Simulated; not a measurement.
Reactions of C₃H₈Ge, SMILES `C=[C](C)[GeH3]`.

Calculated with an electronic-structure code (gas phase, PBE0-D4/def2-TZVP geometries, no zero-point term in ΔE). CCSD(T)/CBS adds triple-zeta CCSD(T) − MP2 to the extrapolated MP2 energy (def2 sets, frozen cores). This one scheme is used for every species, atoms too. For atomizations the MP2-based limit and the directly extrapolated one differ by several kJ/mol either way, and by 10 to 25 for some Ge, Se and Sn compounds, so smaller differences from it don't rank the levels. No spin–orbit coupling; open shells (•) take unrestricted orbitals. Spin–orbit coupling would lower the free atoms: a little for C; clearly for Ge. For Ge, Se outer-core shells are correlated without core-valence functions, so the limit isn't a true one: a few kJ/mol of doubt a bond, and 10 to 20 or more in all where bonds break to atoms. Scalar relativity is left out up to krypton. Each species was taken in one conformer, which may not be the lowest.

Question: Order these by ΔE at CCSD(T)/CBS, lowest first. (Estimate.)
A. `C=[C](C)[GeH3]` + `CB(N)F` → `NB(F)[CH2][GeH3]` + `C=CC`
B. `C=[C](C)[GeH3]` + `CCO` → `CC[O][GeH3]` + `C=CC`
C. `C=[C](C)[GeH3]` → `C=[CH][GeH3]` + `[CH2]` (triplet)
D. `C=[C](C)[GeH3]` + `BO` → `BO[C](=C)[GeH3]` + CH₄
E. `C=[C](C)[GeH3]` → 3 C• + Ge• + 8 H•
F. `C=[C](C)[GeH3]` + `O[SiH2]O` → `O[SiH2][O][GeH3]` + `C=CC`
G. `C=[C](C)[GeH3]` + `C[SiH2][NH][AlH2]` → `C[SiH2][N](C)[AlH2]` + `C=[CH][GeH3]`
H. `C=[C](C)[GeH3]` + `FB[SeH]` → `C[Se]BF` + `C=[CH][GeH3]`

Answer: F (-0.49 eV), B (-0.36 eV), A (-0.06 eV), H (+0.14 eV), D (+0.33 eV), G (+0.60 eV), C (+4.63 eV), E (+45.16 eV).

Largest T1 diagnostic: 0.014, for `BO`.

Wall-clock times of runs on species here (3 to 15 atoms): PBE0-D4/def2-TZVP relaxation (17 runs), 0.85 to 78 s each; PBE0-D4/def2-TZVP vibrational analysis (13 runs), 1.7 s to 2.9 min each. They ran on 2 to 4 threads of various AMD EPYC, Arm Neoverse and Intel Xeon processors (where recorded). Some hosts were shared, so the times are rough. The program was a development build.
